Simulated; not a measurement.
Reaction (ligand exchange at the Sn–O bond): `[F][SnH]([Cl])[O]C(F)(F)F` + CH₃OH → `C[O][SnH]([F])[Cl]` + `OC(F)(F)F`

Program: an electronic-structure code. Geometries: PBE0-D4/def2-TZVP. ΔE: electronic, gas phase. CCSD(T)/CBS adds triple-zeta CCSD(T) − MP2 to the extrapolated MP2 energy (def2 sets, frozen cores). This one scheme is used for every species. Functionals use def2-TZVPP. B3LYP here is the variant with VWN-RPA as its local correlation; programs differ in this. def2 core potentials past Kr. For Sn outer-core shells are correlated without core-valence functions, which leaves a few kJ/mol of doubt a bond. One conformer a species, not always the lowest.

```csv
level,ΔE (kcal/mol)
ωB97X-V,0.4
r2SCAN,-0.2
B3LYP,-0.4
MP2/CBS(def2),-0.5
```

(1) What does CCSD(T)/CBS give? (An estimate is asked.)

Largest T1 diagnostic among the species: 0.014.

## Answers

(1) The program gave: +0.1 kcal/mol. The listed levels differ from it by 0.3, -0.3, -0.5, -0.6 kcal/mol.

CCSD(T)/CBS has its own doubt, a few kJ/mol and more with outer-core shells, so smaller differences from it don't rank the levels.

Wall-clock times of runs on species here: PBE0-D4/def2-TZVP vibrational analysis (3 runs), 29 s to 2 min each. They ran on 2 to 4 threads (processor not recorded). Development build of the program.
